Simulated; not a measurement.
The numbers below are computed, except where a source is named.
Neutral copernicium, configuration [Rn] 5f14 6d10 7s2 (a chosen configuration; the ground configuration is not known). Level of theory: Dirac Kohn-Sham, LDA (Slater exchange, VWN5 correlation), spin-unpolarised, spherical densities, point nucleus (a radial shooting solver on a logarithmic mesh with Libxc functionals).

Normalised radial functions P(r) = r R(r) (large component), r in bohr:

```
   r/bohr * 6p1/2 (the largest magnitude, 1.21, reaches the edge; | marks zero)
 0.002839                             | *
 0.003973                             |  *
  0.00556                             |   *
 0.007842                             |    *
  0.01097                             |     *
  0.01536                             |     *
  0.02149                             |    *
  0.03007                             | *
  0.04208                          *  |
  0.05888                      *      |
   0.0824                      *      |
   0.1153                             | *
   0.1613                             |          *
   0.2258                             |    *
   0.3159                 *           |
   0.4421                 *           |
   0.6186                             |          *
   0.8657                             |                          *
    1.211                             |                    *
    1.709                             |       *
    2.391                             |*
    3.346                             *
    4.682                             *
    6.552                             *
    9.169                             *
    12.83                             *
    17.95                             *
```

6p1/2: eigenvalue -97.056 eV, 4 radial nodes at r = 0.0355, 0.109, 0.251, 0.539 bohr, <r> = 0.992 bohr, 90 % of the charge inside 1.41 bohr.

Time and hardware: the calculation behind this took 0.25 s of wall time on one thread of Arm Neoverse V2. The host was shared with other jobs.
